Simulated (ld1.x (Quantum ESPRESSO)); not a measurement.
# Logarithmic derivatives: Fr, PAW

```
Element                 : Fr (Z = 87)
Generator               : ld1.x (Quantum ESPRESSO) 7.5
Type                    : PAW
Functional              : LDA (PZ)
Relativity              : fully relativistic
Frozen core             : [Xe] 4f14 5d10
Valence charge          : 9
Reference configuration : 6s2 6p6 6d0 7s1 7p0
Partial waves           : 6s (bound): rcut 2.80, rcutus 3.10 bohr; 7s (bound): rcut 2.80, rcutus 3.10 bohr; 6p (bound): rcut 3.45, rcutus 4.00 bohr; 7p (bound, empty): rcut 3.45, rcutus 4.00 bohr; 6d (bound, empty): rcut 3.80, rcutus 4.50 bohr; 6d channel at 0.45 Ry: rcut 3.80, rcutus 4.50 bohr
Local potential         : all-electron potential smoothed inside 3.30 bohr (lloc = -1)
Core correction         : Bessel-smoothed model core inside 3.10 bohr
Augmentation charge     : PSQ, inside the norm-conserving radii
```

Open shells are filled in proportion to 2j + 1 (rel_dist='average').

The phase is arctan(r·u′/u) with u = r·R(r), unwrapped; energies in Ry, scanned from -4 to 5 Ry. A pole is an energy at which the radial function vanishes at the test radius. The pseudo phase is shifted by a multiple of π to meet the all-electron one at the reference energy, and phase errors are pseudo minus all-electron; the curves can meet again beyond the range given. Levels narrower than the energy grid can be missing from the lists of poles.

| channel | radius (bohr) | reference energy (Ry) | poles, all-electron | poles, pseudo | unbroken range about the reference energy with phases within 0.05 rad | phase error 1 Ry above the reference energy (rad) |
| --- | --- | --- | --- | --- | --- | --- |
| p1/2 | 4.91 | -0.06 | -1.14, 0.90, 3.68 | -1.14, 0.36, 3.53 | -0.1 to 0.0 | -0.529 |
| p3/2 | 4.91 | -0.04 | -0.79, 1.17, 4.08 | -0.78, -0.71, 0.95, 4.15 | -0.7 to 0.2 | -0.061 |
| d3/2 | 4.91 | -0.03 | 0.30, 2.23 | 0.30, 0.84, 2.52 | below 0.8 | -3.024 |
| d5/2 | 4.91 | -0.02 | 0.34, 2.31 | 0.34, 2.39 | below 3.1 | +0.005 |

The ghost test of this file was not conclusive.

Phases in the d3/2 channel:

```tsv
E (Ry)	all-electron	pseudo
-4.00	1.468	1.468
-3.76	1.465	1.465
-3.52	1.461	1.461
-3.28	1.457	1.457
-3.04	1.453	1.453
-2.80	1.448	1.448
-2.56	1.442	1.442
-2.32	1.435	1.435
-2.08	1.428	1.428
-1.84	1.418	1.418
-1.60	1.407	1.407
-1.36	1.392	1.392
-1.12	1.372	1.372
-0.88	1.344	1.344
-0.64	1.298	1.298
-0.40	1.206	1.206
-0.16	0.860	0.860
0.08	-1.148	-1.148
0.32	-1.588	-1.588
0.56	-1.744	-1.744
0.80	-1.941	-2.034
1.04	-2.661	-5.602
1.28	-4.162	-7.148
1.52	-4.495	-7.580
1.76	-4.609	-7.711
2.00	-4.670	-7.777
2.24	-4.714	-7.818
2.48	-4.752	-7.849
2.72	-4.792	-7.875
2.96	-4.843	-7.898
3.20	-4.931	-7.922
3.44	-5.166	-7.947
3.68	-6.501	-7.979
3.92	-7.488	-8.022
4.16	-7.671	-8.089
4.40	-7.744	-8.215
4.64	-7.785	-8.552
4.88	-7.813	-9.669
```

Time and hardware: the calculation behind this needed 5.6 s on one thread (processor not recorded).
